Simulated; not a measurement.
Gas-phase electronic energies from the program, PBE0-D4/def2-TZVP geometries. CCSD(T)/CBS is the MP2 limit (def2-TZVPP, def2-QZVPP) plus CCSD(T) − MP2 in def2-TZVPP, frozen cores. This one scheme is used for every species. DFT in def2-TZVPP. B3LYP here is the variant with VWN-RPA as its local correlation; programs differ in this. One conformer a species, not always the lowest.

`ClB[SiH]1C[SiH2]1` + NH₃ → `N[SiH]1C[SiH2]1` + `BCl`  (cleavage of the Si–B bond)

| level | ΔE (kJ/mol) |
| --- | --- |
| PBE-D4 | -10.9 |
| r2SCAN-D4 | -22.9 |
| ωB97M-V | -37.8 |
| PBE0 | -24.9 |
| B3LYP | -37.9 |
| MP2/def2-TZVPP | -35.0 |
| MP2/CBS(def2) | -34.3 |
| CCSD/CBS(def2) | -37.8 |

Question: What does CCSD(T)/CBS give? (Best estimate.)

Answer: The calculation gave: -31.1 kJ/mol. The listed levels differ from it by 20.2, 8.2, -6.7, 6.2, -6.8, -3.9, -3.2, -6.7 kJ/mol.

Largest T1 diagnostic among the species: 0.015.

In def2-TZVPP, CCSD(T) changes the Hartree–Fock value by +35.3 kJ/mol (the triples alone add +6.8 kJ/mol) and MP2 changes it by +32.0 kJ/mol. From PBE to PBE0 (25 % exact exchange), in def2-TZVPP and without D4, ΔE moves by −10.0 kJ/mol. The D4 term adds +6.5 kJ/mol with B3LYP and +3.7 kJ/mol with PBE0; it sums over pairs of atoms, weighted by their polarisabilities, and B3LYP, whose exchange is more repulsive, gets the larger term.

CCSD(T)/CBS has its own doubt, a few kJ/mol and more with outer-core shells, so smaller differences from it don't rank the levels.

Wall times of runs on species here (4 to 11 atoms): PBE0-D4/def2-TZVPP single point (4 runs), 0.46 to 4.8 s each; CCSD(T)/def2-TZVPP single point (4 runs), 1.1 s to 3.2 min each. They ran on 2 to 4 threads of various AMD EPYC, Arm Neoverse and Intel Xeon processors (where recorded). Some hosts were shared with other jobs. The program was a development build.
